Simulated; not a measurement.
Initial-state core-level shifts of the einsteinium ion Es2+ when its valence configuration changes from [Rn] 5f11. Method: non-relativistic Kohn-Sham, BLYP, spin-polarised, spherical densities, point nucleus; open shells are filled with parallel spins first (spin-orbit coupling, left out, can overturn this in heavy ions); relativity is left out, which matters for an element this heavy; computed with a radial shooting solver on a logarithmic mesh with Libxc functionals. Shifts are changes of the shell-averaged eigenvalues in eV (positive: less bound); the change of the density at the nucleus, which sets a Mossbauer isomer shift, is in e/bohr^3, on a base of 7.021e+05.

[
 {"valence": "5f10 6d1", "1s": "-6.320", "3s": "-6.956", "4s": "-6.830", "4d": "-6.833", "density at nucleus": "+11.65"},
 {"valence": "5f9 6d1 7p1", "1s": "-16.691", "3s": "-18.065", "4s": "-17.761", "4d": "-17.769", "density at nucleus": "+26.71"},
 {"valence": "5f10 7s1", "1s": "-9.185", "3s": "-9.832", "4s": "-9.700", "4d": "-9.705", "density at nucleus": "+30.86"},
 {"valence": "5f9 7p2", "1s": "-20.598", "3s": "-21.986", "4s": "-21.669", "4d": "-21.679", "density at nucleus": "+29.75"},
 {"valence": "5f9 7s1 7p1", "1s": "-19.745", "3s": "-21.130", "4s": "-20.812", "4d": "-20.822", "density at nucleus": "+49.13"},
 {"valence": "5f10 7p1", "1s": "-10.097", "3s": "-10.745", "4s": "-10.615", "4d": "-10.620", "density at nucleus": "+14.12"},
 {"valence": "5f10.5 6d0.5", "1s": "-3.141", "3s": "-3.448", "4s": "-3.390", "4d": "-3.392", "density at nucleus": "+5.72"},
 {"valence": "5f7 6d2 7p2", "1s": "-34.474", "3s": "-37.557", "4s": "-36.741", "4d": "-36.764", "density at nucleus": "+57.01"},
 {"valence": "5f10.5 7s0.5", "1s": "-4.521", "3s": "-4.834", "4s": "-4.775", "4d": "-4.776", "density at nucleus": "+14.65"}
]

Run times: 10 timed runs behind this took 0.26 to 0.3 s of wall time each (median 0.28 s), on one thread (processor not recorded).
